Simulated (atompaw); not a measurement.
**Scattering properties, PAW (atompaw) potential for cobalt**

atompaw 4.2.0.5 input, output lines left out:

```
Co 27
GGA-PBE scalarrelativistic loggrid 1500 logderivrange -10 5 376
4 4 3 0 0 0
4 0 1
4 1 1
3 2 7
0 0 0
c
c
v
v
c
v
v
v
2
1.25 1.10 0.95 1.00
n
n
y
1.45
n
custom polynom vanderbiltortho sinc
3 0 troulliermartins
1.00
1.25
0.95
1.25
0.80
1.25
```

The phase is arctan(r·u′/u) with u = r·R(r), unwrapped; energies in Ry, scanned from -10 to 5 Ry. A pole is an energy at which the radial function vanishes at the test radius. The pseudo phase is shifted by a multiple of π to meet the all-electron one at the reference energy, and phase errors are pseudo minus all-electron; the curves can meet again beyond the range given. Levels narrower than the energy grid can be missing from the lists of poles.

```
channel  radius (bohr)  reference energy (Ry)  poles, all-electron  poles, pseudo  unbroken range about the reference energy with phases within 0.05 rad  phase error 1 Ry above the reference energy (rad)
      s           1.25                  -0.49                -6.00          -6.00                                                        the whole range                                             -0.000
      p           1.25                  -0.16                -2.99          -3.00                                                        the whole range                                             -0.000
      d           1.25                  -0.74                 1.58           1.58                                                        the whole range                                             -0.000
```

Phases in the s channel:

```
E (Ry)  all-electron  pseudo
-10.00         0.920   0.919
 -9.76         0.837   0.837
 -9.52         0.724   0.723
 -9.28         0.562   0.562
 -9.04         0.331   0.331
 -8.80         0.015   0.015
 -8.56        -0.352  -0.352
 -8.32        -0.686  -0.687
 -8.08        -0.939  -0.939
 -7.84        -1.116  -1.116
 -7.60        -1.240  -1.240
 -7.36        -1.330  -1.330
 -7.12        -1.397  -1.397
 -6.88        -1.449  -1.450
 -6.64        -1.491  -1.491
 -6.40        -1.525  -1.525
 -6.16        -1.554  -1.554
 -5.92        -1.578  -1.578
 -5.68        -1.599  -1.599
 -5.44        -1.618  -1.618
 -5.20        -1.634  -1.635
 -4.96        -1.649  -1.649
 -4.72        -1.663  -1.663
 -4.48        -1.676  -1.676
 -4.24        -1.688  -1.688
 -4.00        -1.699  -1.699
 -3.76        -1.709  -1.709
 -3.52        -1.719  -1.719
 -3.28        -1.729  -1.729
 -3.04        -1.738  -1.738
 -2.80        -1.748  -1.748
 -2.56        -1.757  -1.757
 -2.32        -1.766  -1.766
 -2.08        -1.774  -1.774
 -1.84        -1.783  -1.783
 -1.60        -1.792  -1.792
 -1.36        -1.801  -1.801
 -1.12        -1.810  -1.810
 -0.88        -1.819  -1.819
 -0.64        -1.828  -1.828
 -0.40        -1.838  -1.838
 -0.16        -1.848  -1.848
  0.08        -1.858  -1.858
  0.32        -1.868  -1.868
  0.56        -1.879  -1.879
  0.80        -1.891  -1.891
  1.04        -1.903  -1.903
  1.28        -1.915  -1.915
  1.52        -1.928  -1.929
  1.76        -1.942  -1.943
  2.00        -1.957  -1.958
  2.24        -1.973  -1.974
  2.48        -1.990  -1.991
  2.72        -2.008  -2.009
  2.96        -2.028  -2.029
  3.20        -2.049  -2.050
  3.44        -2.072  -2.074
  3.68        -2.098  -2.099
  3.92        -2.125  -2.127
  4.16        -2.155  -2.158
  4.40        -2.189  -2.192
  4.64        -2.226  -2.230
  4.88        -2.267  -2.273
```

Time and hardware: the atompaw run behind this needed 11 s of wall time on one thread (processor not recorded).
